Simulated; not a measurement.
CH₃F₃SZr⁻, that is Zr(SMe)F3 with one electron more. The state is a doublet with charge -1. Geometry PBE-D4/def2-SVP, that of the neutral singlet; atoms count from 1.

```xyz
9

Zr    0.098    0.181    1.490
S    -0.839   -1.353   -0.141
C    -0.178   -0.305   -1.516
H    -1.022    0.108   -2.098
H     0.459   -0.933   -2.165
H     0.448    0.550   -1.171
F     1.984    0.306    1.180
F    -0.296   -0.468    3.240
F    -0.655    1.913    1.182
```

In the def2 sets Zr takes a core potential; there is no spin–orbit coupling. The highest occupied level of the charge -1 doublet lies above zero (up to 1.69 eV). Energy differences put its binding near zero (0.04 eV; vertical, against the charge 0 singlet, at PBE0-D4/def2-TZVPD), which leaves it undecided.

(1) Estimate the Mulliken populations from the PBE0/def2-TZVPD orbitals of the program.

(2) Where does the spin sit?

(3) And the Mayer bond orders between heavy atoms (over 0.3)?

Results:

(1) 
| atom | charge (e) | spin (α − β) | d electrons |
| --- | --- | --- | --- |
| Zr1 | 1.63 | 0.75 | 1.99 |
| S2 | -0.82 | 0.17 | – |
| C3 | -0.52 | 0.20 | – |
| H4 | 0.19 | -0.02 | – |
| H5 | 0.21 | -0.04 | – |
| H6 | 0.23 | -0.04 | – |
| F7 | -0.66 | 0.00 | – |
| F8 | -0.61 | -0.02 | – |
| F9 | -0.66 | 0.00 | – |
Mulliken values depend strongly on the basis. With diffuse functions, as here, like atoms can get unlike values, and bond orders can come out too low or too high.

(2) Summed by element: Zr 0.75, S 0.17, C 0.20, H -0.09, F -0.02, of 1 unpaired in all. Largest on single atoms: Zr1 0.75, C3 0.20, S2 0.17.

(3) Zr1–S2 1.29 (2.43 Å); Zr1–F7 0.51 (1.91 Å); Zr1–F8 0.53 (1.91 Å); Zr1–F9 0.51 (1.91 Å); S2–C3 0.79 (1.85 Å).
